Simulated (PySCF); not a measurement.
**Electron correlation in At+ (astatine, charge +1)**

[Xe] 4f14 5d10 6s1 6p5, high-spin 3P determinant (an excited configuration). Computed with PySCF 2.14 in x2c-TZVPPall (11s7p6d3f, 83 functions), with scalar relativity by spin-free X2C-1e. Frozen: [Kr] 4d10 4f14; 24 electrons correlated.

```tsv
level	correlation energy (mhartree)
CCSD	-596.70
(T)	-38.45
CCSD(T)	-635.15
```

Diagnostics: T1 = 0.011, D1 = 0.0470, largest double amplitude 0.226.

Is a single reference adequate?

Not fully. Spin-orbit coupling, absent here, splits the open shell strongly. A double-excitation amplitude exceeds 0.15, a sign of near-degeneracy.

This basis was not built for core-valence correlation, so the inner-shell part is incomplete.
